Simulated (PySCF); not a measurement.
A GIAO shielding run with PySCF 2.14 (density fitting, non-relativistic, gas phase) on Br3Si(SH), Br$_{3}$HSSi:

```
$ OMP_NUM_THREADS=1 python probes_run.py task.json out

{"job": {"kind": "nmr", "xc": "B97-2", "basis": "pcSseg-2", "pop": false}, "charge": 0, "multiplicity": 1}
S      0.942578     0.588986    -1.399020
Si    -0.309821    -0.232019     0.085075
Br    -1.419372     1.315062     1.193521
Br    -1.722403    -1.530770    -0.984952
Br     0.831919    -1.408869     1.558664
H      1.697806     1.246033    -0.499176
```

Hardware: 1 thread of an Arm Neoverse N1, shared host.

Q: How large is the calculation?

A: 136 electrons, 289 basis functions and 1264 auxiliary functions.

Q: How long does it take, and how much memory does it need?

A: 98 s of wall time, with 12 SCF cycles and 5 response iterations; peak memory 1.3 GiB. Times on a shared host scatter by some tens of per cent.

Q: And these other runs on the same molecule and hardware: GIAO shielding at KT3/pcSseg-2; GIAO shielding at PBE0/pcSseg-2; GIAO shielding at wB97X-D/pcSseg-2?

A: KT3/pcSseg-2: 289 functions, 96 s; PBE0/pcSseg-2: 289 functions, 110 s; wB97X-D/pcSseg-2: 289 functions, 2.2 min.
